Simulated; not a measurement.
Values are calculated unless marked as measured or tabulated.
Ionisation of U+, [Rn] 5f3 7s2, to U2+, [Rn] 5f4, under several functionals. Scalar-relativistic Kohn-Sham, spin-polarised, spherical densities, finite nucleus; open shells are filled with parallel spins first (spin-orbit coupling, left out, can overturn this in heavy ions); a radial shooting solver on a logarithmic mesh with Libxc functionals.

[
 {"functional": "LDA (Slater exchange, Perdew-Wang correlation)", "E(U+) (hartree)": "-27947.3440", "Exc (hartree)": "-457.6671", "IE (eV)": "11.632", "-e(HOMO) (eV)": "9.984", "<r> HOMO (bohr)": "3.699", "IE error (eV)": "+0.032"},
 {"functional": "XLYP", "E(U+) (hartree)": "-27963.8294", "Exc (hartree)": "-473.9973", "IE (eV)": "11.658", "-e(HOMO) (eV)": "9.686", "<r> HOMO (bohr)": "3.733", "IE error (eV)": "+0.058"},
 {"functional": "PBEsol", "E(U+) (hartree)": "-27954.4267", "Exc (hartree)": "-464.6848", "IE (eV)": "11.193", "-e(HOMO) (eV)": "9.794", "<r> HOMO (bohr)": "3.714", "IE error (eV)": "-0.407"},
 {"functional": "HCTH/407", "E(U+) (hartree)": "-27975.7529", "Exc (hartree)": "-486.4784", "IE (eV)": "10.727", "-e(HOMO) (eV)": "9.720", "<r> HOMO (bohr)": "3.759", "IE error (eV)": "-0.873"},
 {"functional": "exchange-only r2SCAN", "E(U+) (hartree)": "-27958.8044", "Exc (hartree)": "-466.0699", "IE (eV)": "10.182", "-e(HOMO) (eV)": "8.908", "<r> HOMO (bohr)": "3.907", "IE error (eV)": "-1.418"},
 {"functional": "OLYP", "E(U+) (hartree)": "-27970.3134", "Exc (hartree)": "-480.8312", "IE (eV)": "10.529", "-e(HOMO) (eV)": "9.404", "<r> HOMO (bohr)": "3.762", "IE error (eV)": "-1.071"}
]

NIST Atomic Spectra Database: 11.6 eV (measured). Closest: LDA (Slater exchange, Perdew-Wang correlation). The Delta-SCF values span 1.48 eV, the total energies 28.41 hartree. The highest occupied level is 7s. Open shells are spherical and high-spin; term and fine-structure splittings are not resolved. Spin-orbit splitting is averaged out at the scalar-relativistic level.

Timing: 12 timed runs behind this took 0.28 to 0.35 s of wall time each (median 0.32 s), on one thread (processor not recorded).
